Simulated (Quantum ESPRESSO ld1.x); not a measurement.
Isoelectronic series with 19 electrons, each ion in its NIST ground configuration. All-electron calculation, Dirac Kohn-Sham, revPBE, spin-unpolarised, spherical densities, point nucleus; open shells fill j = l - 1/2 first. Program: ld1.x of Quantum ESPRESSO 7.5. Total energies (hartree) and orbital eigenvalues (hartree):

ion    configuration  E (hartree)     3p3/2     3p1/2     3s1/2     2p3/2
K           [Ar] 4s1     -602.208  -0.68897  -0.69873  -1.30084  -10.2557
Cr5+        [Ar] 3d1    -1044.435  -4.58479  -4.62809  -5.69181  -23.7426
Cu10+       [Ar] 3d1    -1616.584  -11.6024  -11.7296  -13.2874  -43.8672
Se15+       [Ar] 3d1    -2320.212  -21.4691  -21.7631  -23.8291  -70.3326
Ru25+       [Ar] 3d1     -4132.98  -49.7005  -50.7626  -53.8918  -142.221
In30+       [Ar] 3d1     -5249.39  -68.0867  -69.8726  -73.5627  -187.675
Xe35+       [Ar] 3d1     -6511.93  -89.3471  -92.1889  -96.4647  -239.511
Pr40+       [Ar] 3d1     -7926.35  -113.509  -117.840  -122.731  -297.767
Gd45+       [Ar] 3d1     -9499.48  -140.603  -146.982  -152.523  -362.491
Tm50+       [Ar] 3d1    -11239.52  -170.666  -179.803  -186.034  -433.737
W55+        [Ar] 3d1    -13156.31  -203.738  -216.528  -223.499  -511.563
Au60+       [Ar] 3d1    -15261.79  -239.864  -257.434  -265.202  -596.033
Po65+       [Ar] 3d1    -17570.59  -279.093  -302.857  -311.494  -687.217
Ac70+       [Ar] 3d1    -20100.87  -321.477  -353.216  -362.808  -785.188
Pu75+       [Ar] 3d1    -22875.63  -367.075  -409.036  -419.690  -890.021
Es80+       [Ar] 3d1    -25924.63  -415.946  -470.996  -482.846  -1001.79

Timing: 16 timed runs behind this took 0.74 to 1.8 s of wall time each (median 1.3 s), on one thread (processor not recorded).
